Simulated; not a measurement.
Several settings on one geometry of Ag(NCMe)Cl (C2H3AgClN) (that of the charge 0 singlet, PBE0-D4/def2-SVP). The program on 4 threads of Arm Neoverse V1 on a shared host; times are rough.

```xyz
8

Ag   -0.0073    0.0127   -2.8617
N    -0.0047    0.0054   -0.7780
C    -0.0009   -0.0007    0.3746
C     0.0043   -0.0078    1.8214
H     0.2666    0.9909    2.1991
H     0.7417   -0.7359    2.1890
H    -0.9913   -0.2839    2.1975
Cl   -0.0084    0.0193   -5.1419
```

Totals from different functionals, basis sets or treatments of relativity can't be compared as stabilities.

In the def2 sets Ag takes a core potential; there is no spin–orbit coupling.

Give the basis size and estimate the energy, ⟨S²⟩, dipole and time of these runs.

| run | method | charge | state | further keys |
| --- | --- | --- | --- | --- |
| 1 | RKS SVWN5/def2-SVPD | 0 | singlet | scf: {lower_state_search: off}; forces asked |
| 2 | RKS revPBE0-D3(BJ)/def2-TZVP | 0 | singlet | scf: {omitted_lower_state_checks: [starts]}; forces asked |
| 3 | RKS ωB97/def2-mTZVP | 0 | singlet | forces asked |


```tsv
run	functions	energy (Eh)	⟨S²⟩	dipole (D)	wall time
1	145	-736.8604	–	11.57	0.85 s
2	188	-739.9851	–	12.13	2.7 s
3	121	-740.0613	–	12.74	3.4 s
```
